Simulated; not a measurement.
The gradient vanishes at this geometry of FH5O2Si2, reached from a start meant as FH5O2Si2.

```xyz
10

O     -1.0699    -1.3737     1.0650
Si    -0.4950    -0.5559    -0.2242
O      1.3417    -0.2426     0.3718
F     -0.0115    -1.7465    -1.1834
Si    -1.1641     1.5226    -0.9253
H     -1.5898    -0.8630     1.6891
H     -0.8145     1.8104     0.5507
H      0.3212     1.6437    -1.3426
H      1.9861    -0.8502    -0.0211
H      1.4959     0.6551     0.0199
```
Charge 0, spin multiplicity 1.

Q: Minimum or saddle, according to PBE0/def2-TZVP, restricted?

A: Minimum. Harmonic wavenumbers (cm⁻¹): 122, 145, 152, 213, 248, 268 (the lowest ones). Another start of this set ends 59.3 kcal/mol lower at this level (the intended structure, SMILES O[Si](O)(F)[SiH3]; C1).
